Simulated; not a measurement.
One change: `N[Si@H](F)C[Si@@H](N)F` becomes `N[SiH](F)CF`.

PBE0-D4/def2-TZVP geometries, multiplicity 1. Each molecule was computed in one conformer, which needn't be the lowest.

```
                             property  `N[Si@H](F)C[Si@@H](N)F`
   HOMO energy (PBE0/def2-TZVPP) / eV                     -7.88
  LUMO energy (B3LYP/def2-TZVPP) / eV                      0.36
LUMO energy (ωB97M-V/def2-TZVPP) / eV                      2.09
HOMO–LUMO gap (B3LYP/def2-TZVPP) / eV                      7.99
   LUMO energy (PBE0/def2-TZVPP) / eV                      0.66
HOMO energy (ωB97M-V/def2-TZVPP) / eV                    -10.29
```

**Question.** Give the same properties after the change, and the shifts. (An estimate is asked.)

**Answer.** The calculation gave: 
| property | `N[SiH](F)CF` | shift |
| --- | --- | --- |
| HOMO energy (PBE0/def2-TZVPP) / eV | -8.14 | -0.26 |
| LUMO energy (B3LYP/def2-TZVPP) / eV | 0.05 | -0.31 |
| LUMO energy (ωB97M-V/def2-TZVPP) / eV | 1.96 | -0.13 |
| HOMO–LUMO gap (B3LYP/def2-TZVPP) / eV | 7.94 | -0.05 |
| LUMO energy (PBE0/def2-TZVPP) / eV | 0.35 | -0.31 |
| HOMO energy (ωB97M-V/def2-TZVPP) / eV | -10.58 | -0.29 |

With PBE0 the HOMO falls by 0.26 eV and the LUMO falls by 0.31 eV, so the gap narrows by about 0.05 eV. PBE moves the HOMO by -0.23 eV and ωB97M-V by -0.29 eV.

B3LYP here is the variant with VWN-RPA as its local correlation; programs differ in this.

Positive LUMOs are unbound, so they and the gaps depend on the basis.

Wall times of runs on species here (10 atoms): B97M-V/def2-TZVPP single point, 9 s; PBE0-D4/def2-TZVP vibrational analysis, 2.3 min. They ran on 4 threads (processor not recorded). The program was a development build.
